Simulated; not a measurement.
`C[SiH2][CH2][SbH2]` + `[F][AlH2]` → `C[SiH2][CH2][AlH][F]` + stibine  (formal exchange of groups at a C–Sb bond)

Computed with an electronic-structure code on PBE0-D4/def2-TZVP structures; ΔE is electronic, products minus reactants. CCSD(T)/CBS is the MP2 limit (def2-TZVPP, def2-QZVPP) plus CCSD(T) − MP2 in def2-TZVPP, frozen cores. This one scheme is used for every species. def2 core potentials past Kr. For Sb outer-core shells are correlated without core-valence functions, which leaves a few kJ/mol of doubt a bond. Each species was taken in one conformer, which may not be the lowest.

```json
{"species": "`C[SiH2][CH2][SbH2]`", "MP2/CBS(def2) energy (Eh)": "-610.53891"}
{"species": "`[F][AlH2]`", "MP2/CBS(def2) energy (Eh)": "-343.04324"}
{"species": "`C[SiH2][CH2][AlH][F]`", "MP2/CBS(def2) energy (Eh)": "-711.82537"}
{"species": "`[SbH3]`", "MP2/CBS(def2) energy (Eh)": "-241.76662"}
```

**Question.** Work out ΔE.

**Answer.** ΔE = (-711.82537) + (-241.76662) − (-610.53891) − (-343.04324) = -0.00984 Eh = -25.8 kJ/mol. CCSD(T)/CBS gives -31.4 kJ/mol.

Largest T1 diagnostic among the species: 0.014.

In def2-TZVPP, CCSD(T) changes the Hartree–Fock value by +5.8 kJ/mol (the triples alone add +1.6 kJ/mol) and MP2 changes it by +11.4 kJ/mol. At CCSD(T), def2-SVP lies −14.5 kJ/mol from the extrapolated value and def2-TZVPP −4.5 kJ/mol. Leaving LDA and LC-ωPBE aside and taking each functional with its dispersion term where it has one, the values, not all of them listed here, spread over 10.1 kJ/mol, from r2SCAN-D4 to BLYP-D4.

Wall-clock times of runs on species here (4 to 13 atoms): BLYP-D4/def2-TZVPP single point (4 runs), 0.3 to 2.9 s each on 2 to 4 threads; LC-wPBE/def2-TZVPP single point (3 runs), 0.4 to 3.8 s each on 4 threads; MP2/def2-QZVPP single point (2 runs), 22 to 33 s each on 4 threads; CCSD(T)/def2-TZVPP single point (4 runs), 0.6 s to 4.5 min each on 2 to 4 threads. They ran on various Arm Neoverse and Intel Xeon processors (where recorded). Some hosts were shared, and the program was a development build.
